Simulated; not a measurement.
Neutral iridium, 77 electrons, occupied as [Xe] 4f14 5d7 6s2. All-electron calculation, non-relativistic Kohn-Sham, revPBE, spin-unpolarised, spherical densities, point nucleus; relativity is left out, which matters for an element this heavy. Program: a radial shooting solver on a logarithmic mesh with Libxc functionals.

Unscreened Slater integrals over Kohn-Sham orbitals (hartree). Empty in this configuration: 6p.

\begin{tabular}{lr}
integral & value \\ \hline
F0(6s,6s) & 0.27540 \\
F0(6s,5d) & 0.33651 \\
G2(6s,5d) & 0.061716 \\
F0(6s,5p) & 0.35025 \\
G1(6s,5p) & 0.018866 \\
F0(6s,4f) & 0.36642 \\
G3(6s,4f) & 0.0071591 \\
F0(6s,6p) & 0.21996 \\
G1(6s,6p) & 0.12885 \\
F0(5d,5d) & 0.54838 \\
F2(5d,5d) & 0.27950 \\
F4(5d,5d) & 0.18336 \\
F0(5d,5p) & 0.63047 \\
F2(5d,5p) & 0.31085 \\
G1(5d,5p) & 0.37866 \\
G3(5d,5p) & 0.23328 \\
F0(5d,4f) & 0.72147 \\
F2(5d,4f) & 0.15844 \\
F4(5d,4f) & 0.072327 \\
G1(5d,4f) & 0.050121 \\
G3(5d,4f) & 0.047351 \\
G5(5d,4f) & 0.037902 \\
F0(5d,6p) & 0.24521 \\
F2(5d,6p) & 0.060756 \\
G1(5d,6p) & 0.026585 \\
G3(5d,6p) & 0.020280 \\
F0(5p,5p) & 0.76343 \\
F2(5p,5p) & 0.41188 \\
F0(5p,4f) & 0.94850 \\
F2(5p,4f) & 0.27897 \\
G2(5p,4f) & 0.10018 \\
G4(5p,4f) & 0.085754 \\
F0(5p,6p) & 0.25047 \\
F2(5p,6p) & 0.039755 \\
G0(5p,6p) & 0.0059186 \\
G2(5p,6p) & 0.0078143 \\
F0(4f,4f) & 1.7570 \\
F2(4f,4f) & 0.87022 \\
F4(4f,4f) & 0.55359 \\
F6(4f,4f) & 0.40052 \\
F0(4f,6p) & 0.25701 \\
F2(4f,6p) & 0.015065 \\
G2(4f,6p) & 0.0031154 \\
G4(4f,6p) & 0.0028738 \\
F0(6p,6p) & 0.18862 \\
F2(6p,6p) & 0.095817 \\
\end{tabular}

Derived for the open shells (J is the average intra-shell exchange parameter used in DFT+U). 5d: Racah B = F2/49 - 5 F4/441 = 0.003625 hartree, C = 35 F4/441 = 0.01455 hartree, C/B = 4.01, F4/F2 = 0.656, J = (F2 + F4)/14 = 0.03306 hartree.

Timing: the run behind this needed 0.15 s (wall time) on one thread (processor not recorded).
